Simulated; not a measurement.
Species: the radium ion Ra9+. Configuration: [Xe] 4f14 5d10 6s1.

Method: scalar-relativistic Kohn-Sham, LDA (Slater exchange, Perdew-Wang correlation), spin-unpolarised, spherical densities, finite nucleus; Fermi nuclear charge, rms radius 5.7211 fm; computed with a radial shooting solver on a logarithmic mesh with Libxc functionals.

Energy parts (hartree):
part                       energy
total                 -24931.1716
kinetic                28784.6632
electron-nucleus      -62349.1023
Hartree                 9052.8848
exchange-correlation    -419.6173

Orbitals (lengths in bohr, moments of r in powers of bohr; r(max) is where P^2 peaks):
[
 {"orbital": "1s", "occ.": "2", "eigenvalue (hartree)": "-3827.794", "<r^4>": "2.480e-07", "r(max)": "0.008793", "<1/r>": "113.4", "<r^2>": "0.0002967"},
 {"orbital": "2s", "occ.": "2", "eigenvalue (hartree)": "-707.0956", "<r^4>": "0.00003468", "r(max)": "0.05170", "<1/r>": "26.70", "<r^2>": "0.004458"},
 {"orbital": "2p", "occ.": "6", "eigenvalue (hartree)": "-597.0625", "<r^4>": "0.00003026", "r(max)": "0.04365", "<1/r>": "22.82", "<r^2>": "0.003898"},
 {"orbital": "3s", "occ.": "2", "eigenvalue (hartree)": "-178.5966", "<r^4>": "0.001230", "r(max)": "0.1460", "<1/r>": "9.874", "<r^2>": "0.02857"},
 {"orbital": "3p", "occ.": "6", "eigenvalue (hartree)": "-147.6687", "<r^4>": "0.001422", "r(max)": "0.1476", "<1/r>": "8.770", "<r^2>": "0.03015"},
 {"orbital": "3d", "occ.": "10", "eigenvalue (hartree)": "-118.8507", "<r^4>": "0.001093", "r(max)": "0.1204", "<1/r>": "8.180", "<r^2>": "0.02502"},
 {"orbital": "4s", "occ.": "2", "eigenvalue (hartree)": "-46.97659", "<r^4>": "0.02558", "r(max)": "0.3261", "<1/r>": "4.293", "<r^2>": "0.1336"},
 {"orbital": "4p", "occ.": "6", "eigenvalue (hartree)": "-36.84592", "<r^4>": "0.03490", "r(max)": "0.3464", "<1/r>": "3.815", "<r^2>": "0.1545"},
 {"orbital": "4d", "occ.": "10", "eigenvalue (hartree)": "-25.99521", "<r^4>": "0.04477", "r(max)": "0.3503", "<1/r>": "3.445", "<r^2>": "0.1700"},
 {"orbital": "4f", "occ.": "14", "eigenvalue (hartree)": "-14.26000", "<r^4>": "0.05701", "r(max)": "0.3074", "<1/r>": "3.090", "<r^2>": "0.1766"},
 {"orbital": "5s", "occ.": "2", "eigenvalue (hartree)": "-13.07029", "<r^4>": "0.4948", "r(max)": "0.6871", "<1/r>": "1.903", "<r^2>": "0.5932"},
 {"orbital": "5p", "occ.": "6", "eigenvalue (hartree)": "-10.00828", "<r^4>": "0.8081", "r(max)": "0.7626", "<1/r>": "1.649", "<r^2>": "0.7520"},
 {"orbital": "5d", "occ.": "10", "eigenvalue (hartree)": "-6.62747", "<r^4>": "1.670", "r(max)": "0.8738", "<1/r>": "1.358", "<r^2>": "1.060"},
 {"orbital": "5f", "occ.": "0", "eigenvalue (hartree)": "-3.55988", "<r^4>": "6.975", "r(max)": "1.168", "<1/r>": "0.9361", "<r^2>": "2.103"},
 {"orbital": "6s", "occ.": "1", "eigenvalue (hartree)": "-5.00832", "<r^4>": "8.402", "r(max)": "1.433", "<1/r>": "0.8826", "<r^2>": "2.485"},
 {"orbital": "6p", "occ.": "0", "eigenvalue (hartree)": "-4.09964", "<r^4>": "14.15", "r(max)": "1.636", "<1/r>": "0.7685", "<r^2>": "3.223"},
 {"orbital": "7s", "occ.": "0", "eigenvalue (hartree)": "-2.65953", "<r^4>": "77.89", "r(max)": "2.654", "<1/r>": "0.5059", "<r^2>": "7.664"}
]

The highest occupied level is 6s at -136.28 eV. The density falls to 0.001 e/bohr^3 at r = 2.57 bohr.

Timing: the run behind this took 0.14 s of wall time on one thread (processor not recorded).
